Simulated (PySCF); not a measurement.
# Magnetisability: SMILES O[Si@@H]1OC[C@H]1Cl, C2H5ClO2Si

Geometry (Å), atoms numbered from 1 in this order:
```xyz
11

O     0.7744    0.6660   -0.9667
Si   -0.4490    0.6074    0.1355
O    -0.7795   -0.9322    0.7421
C    -2.1704   -0.9040    0.3883
C    -2.2601    0.4191   -0.4022
Cl   -3.4371    1.6056    0.2103
H     0.8149   -0.0303   -1.6295
H    -0.1260    1.6646    1.1181
H    -2.8107   -0.8830    1.2850
H    -2.4289   -1.7935   -0.2110
H    -2.4518    0.2767   -1.4748
```

Computed, not measured: GIAO PBE/pcSseg-1 magnetisability, rotational g tensor and spin-rotation constants, non-relativistic, gas phase in PySCF. Geometry: PBE0-D3(BJ)/def2-SVP.

Q: How diamagnetic is it, and how anisotropic?

A: Isotropic -1072 × 10⁻³⁰ J/T², or -64.6 × 10⁻⁶ cm³/mol; principal values -1163, -1056, -997 × 10⁻³⁰ J/T², anisotropy 146 × 10⁻³⁰ J/T² (root of half the summed squared differences of the principal values). The susceptibility is in cgs units.

Q: Split it along the inertial axes a, b, c into diamagnetic and paramagnetic parts about the centre of mass, with the quadrupole moment.

A: 
```
axis  χ (10⁻⁶ cm³/mol)  diamagnetic (10⁻⁶ cm³/mol)  paramagnetic (10⁻⁶ cm³/mol)  summed x² of all electrons (Å²)  quadrupole Θ (D Å)
   a             -68.9                      -379.8                        311.0                            164.2               -3.67
   b             -64.2                      -801.4                        737.2                             64.9               -3.25
   c             -60.6                      -971.8                        911.2                             24.7               +6.92
```
Anisotropies 2χaa − χbb − χcc = -13.0 and 2χbb − χaa − χcc = +1.2 × 10⁻⁶ cm³/mol. Θ is traceless in Buckingham's convention.

Q: And the rotational g tensor?

A: 
| axis | rotational constant (GHz) | g | nuclear part | electronic part |
| --- | --- | --- | --- | --- |
| a | 4.2222 | -0.0351 | 0.5817 | -0.6168 |
| b | 1.5597 | -0.0166 | 0.5236 | -0.5402 |
| c | 1.2629 | -0.0191 | 0.5215 | -0.5406 |

Asymmetric top; isotopes 12C, 35Cl, 1H, 16O, 28Si; no vibrational averaging.

Time and hardware: the PySCF run behind this (11 atoms in its input) took 23 s on one thread of Intel Xeon Platinum 8488C, with a peak memory of 0.53 GiB. The host was shared, so the time is rough.
